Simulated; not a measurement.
Saddle point of CH6O3Si, singlet (CH₆O₃Si ([CH3][O][SiH]([OH])[OH]) → SiH₂O₂ ([OH][Si][OH]) + CH₄O ([CH3][OH]); bonds formed: O2–H4; bonds broken: Si1–O2, Si1–H4), PBE0-D4/def2-TZVP structure:

Si1  (-0.613, -0.328, 1.107)
O2  (0.898, -0.359, 0.036)
C3  (1.242, 0.624, -0.941)
H4  (1.013, -0.134, 1.268)
O5  (-1.477, 0.955, 0.543)
O6  (-1.540, -1.612, 0.631)
H7  (0.761, 0.360, -1.884)
H8  (0.900, 1.616, -0.636)
H9  (2.324, 0.623, -1.076)
H10  (-2.249, 0.731, 0.016)
H11  (-1.258, -2.476, 0.937)
(Å)

Energies are electronic, without zero-point energy. Barriers and step energies count from the start structure reached by relaxing down the imaginary mode; all methods use the PBE0-D4 structures, on which another method's saddle can fall below an end. Computed with an electronic-structure code (basis: def2-TZVPP, with def2-QZVPP for the basis limit); correlated methods freeze the cores. B3LYP uses VWN-RPA correlation. Extrapolation: Hartree–Fock as exp(−7.88 √X), correlation as X^−2.97.

```tsv
method	barrier (eV)	step energy (eV)
SPW92	2.826	2.120
PBE-D4	2.934	2.049
BLYP-D4	?	2.038
r2SCAN-D4	3.274	2.398
B97M-V	3.364	2.321
PBE0-D4	3.311	2.271
B3LYP-D4	3.346	2.230
r2SCAN0-D4	3.519	2.489
BHLYP-D4	3.769	2.461
CAM-B3LYP-D4	3.491	2.337
wB97X-V	3.525	2.361
wB97M-V	3.413	2.190
B2PLYP	?	2.336
PBE-QIDH	3.569	2.467
RPA on PBE	?	2.233
HF	4.384	2.700
MP2	3.503	2.440
CCSD	3.666	2.383
CCSD(T)	3.500	2.327
```

(1) Fill in the withheld barriers. (An estimate is asked for; the value comes from the calculation.)

T1 diagnostic: at most 0.015.

## Answers

(1) The calculation gives: BLYP-D4 3.044; RPA on PBE 3.398; B2PLYP 3.443 eV. Each is the energy of the saddle less that of the start structure, by the same method.

For comparison, the barrier by CCSD(T) at an estimated basis limit (MP2 extrapolated from triple and quadruple zeta, plus CCSD(T) − MP2 in triple zeta) is 3.491 eV.

Losses and insertions of silylenes and their heavier kin drive the gas-phase chemistry of silicon and germanium vapour deposition.

Labels in which every atom is bracketed show which atoms are joined, not bond orders.

For scale, one of the runs: CCSD(T)/def2-TZVPP, 250 basis functions, launched by `dft run in.yaml --threads 8 --pin off --events-out ev --progress --plain --max-ram 19148MiB`. Time: 21 s of wall clock on 8 CPU threads of an Intel Xeon 6975P-C; the host was shared. Peak host memory: 6.3 GiB.
